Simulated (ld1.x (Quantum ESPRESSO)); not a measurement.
## Cutoff test, calcium, RRKJ

calcium (Ca), norm-conserving RRKJ (Kleinman–Bylander form), made with ld1.x (Quantum ESPRESSO) 7.5 (PBE, scalar-relativistic). Core [Ne], reference 3s2 3p6 3d0 4s2 4p0. Waves: 3p (bound): rc 1.45 bohr; 3d (bound, empty): rc 2.10 bohr; 3s (bound): rc 1.55 bohr. Local part: the s channel. Core correction: none. rho0 = 0.001.

Occupied shells without a wave of their own: 4s. They enter only through the test configuration that unscreens the potential.

The pseudo-atom Hamiltonian at the reference potential is diagonalised in spherical Bessel functions j_l(qr) that vanish at 20 bohr, with q² up to the cutoff. All-electron valence levels (Ry): 3p -2.0586, 4p -0.1031, 3d -0.1431, 3s -3.4612, 4s -0.2768.

Q: How do the lowest levels (Ry) of each channel move with the cutoff, and are there ghosts?

A:

```tsv
cutoff (Ry)	p #1	p #2	p #3	d #1	s #1	s #2	f #1	Σ f·Δε (mRy)
8	-1.5280	-0.0722	0.0524	0.0100	-3.3459	-0.2786	0.0958	3432.8
12	-1.8518	-0.0898	0.0459	-0.0044	-3.3517	-0.2819	0.0958	1472.0
15	-1.9770	-0.0978	0.0434	-0.0190	-3.3665	-0.2820	0.0958	691.1
21	-2.0409	-0.1027	0.0418	-0.0879	-3.4225	-0.2845	0.0958	190.8
30	-2.0524	-0.1040	0.0414	-0.1363	-3.4526	-0.2870	0.0958	56.7
40	-2.0537	-0.1041	0.0414	-0.1430	-3.4566	-0.2878	0.0958	39.1
45	-2.0556	-0.1042	0.0414	-0.1430	-3.4568	-0.2878	0.0958	27.3
55	-2.0576	-0.1043	0.0413	-0.1431	-3.4589	-0.2879	0.0958	11.2
70	-2.0585	-0.1044	0.0413	-0.1431	-3.4608	-0.2880	0.0958	1.5
80	-2.0585	-0.1044	0.0413	-0.1431	-3.4610	-0.2880	0.0958	0.8
100	-2.0586	-0.1044	0.0413	-0.1431	-3.4611	-0.2880	0.0958	0.4
400	-2.0586	-0.1045	0.0413	-0.1431	-3.4612	-0.2880	0.0958	0.0
```

Result: no extra level below or beside the all-electron valence levels (p, d, s, f tested); 10 mRy is reached at 60 Ry and 1 mRy at 80 Ry.

Its largest configuration-test error is -607 meV.

Cost: the run behind this took 1.9 s of wall time on one thread (processor not recorded).
